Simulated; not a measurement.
Exchange energies: the exact (Fock) value of the Kohn-Sham orbitals and density-functional approximations, in hartree. Species: Mc [Rn] 5f14 6d10 7s2 7p3; In+ [Kr] 4d10 5s2; Hg+ [Xe] 4f14 5d10 6s1; Cl2+ [Ne] 3s2 3p3; Fr+ [Rn]. All-electron calculation, non-relativistic Kohn-Sham, LDA (Slater exchange, Perdew-Wang correlation), spin-polarised, spherical densities, point nucleus. Program: a radial shooting solver on a logarithmic mesh with Libxc functionals. Every spin shell is full or empty, so the densities are truly spherical. Functionals are evaluated on that one density, not self-consistently.

functional	Mc	In+	Hg+	Cl2+	Fr+
exact	-620.346	-153.454	-344.827	-26.8455	-394.159
LDA	-600.18	-146.00	-331.81	-24.738	-379.58
B88	-620.43	-153.54	-345.13	-26.844	-394.25
PBEsol	-610.54	-150.00	-338.72	-25.919	-387.16
revPBE	-618.51	-153.06	-344.02	-26.810	-392.98
PW91	-620.34	-153.49	-345.06	-26.813	-394.18
OPTX	-634.43	-155.36	-351.45	-26.866	-401.82
B86b	-619.95	-153.50	-344.90	-26.867	-393.98
revTPSS	-614.76	-152.09	-341.79	-26.716	-390.48
r2SCAN	-618.55	-153.33	-344.27	-26.848	-393.26
MS2	-615.92	-152.60	-342.59	-26.867	-391.38
Tao-Mo	-615.09	-152.26	-342.02	-26.802	-390.73
TASK	-610.38	-150.03	-338.61	-26.047	-387.13
MVS	-620.27	-153.58	-345.13	-26.784	-394.28

Timing: 5 timed runs behind this needed 0.11 to 0.29 s of wall time each (median 0.24 s), on one thread (processor not recorded).
